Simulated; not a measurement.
All-electron atom: Ac2+ in [Rn] 7p1 (not the ground configuration). Method: scalar-relativistic Kohn-Sham, exchange-only PBE, spin-unpolarised, spherical densities, point nucleus; computed with a radial shooting solver on a logarithmic mesh with Libxc functionals.

Unscreened Slater integrals over Kohn-Sham orbitals (cm^-1).

integral    value
F0(7p,7p)   42320
F2(7p,7p)   23402
F0(7p,6p)   52568
F2(7p,6p)   14626
G0(7p,6p)  2702.6
G2(7p,6p)  3829.9
F0(7p,6s)   53735
G1(7p,6s)  4956.6
F0(7p,5d)   55716
F2(7p,5d)  7478.2
G1(7p,5d)  1683.1
G3(7p,5d)  1703.5
F0(6p,6p)  101580
F2(6p,6p)   55686
F0(6p,6s)  110600
G1(6p,6s)   69423
F0(6p,5d)  123730
F2(6p,5d)   41522
G1(6p,5d)   13009
G3(6p,5d)   12201
F0(6s,6s)  123880
F0(6s,5d)  145660
G2(6s,5d)   26397
F0(5d,5d)  205430
F2(5d,5d)  108950
F4(5d,5d)   73979

Derived for the open shells (J is the average intra-shell exchange parameter used in DFT+U). 7p: J = F2/5 = 4680 cm^-1.

Timing: the run behind this took 0.24 s on one thread (processor not recorded).
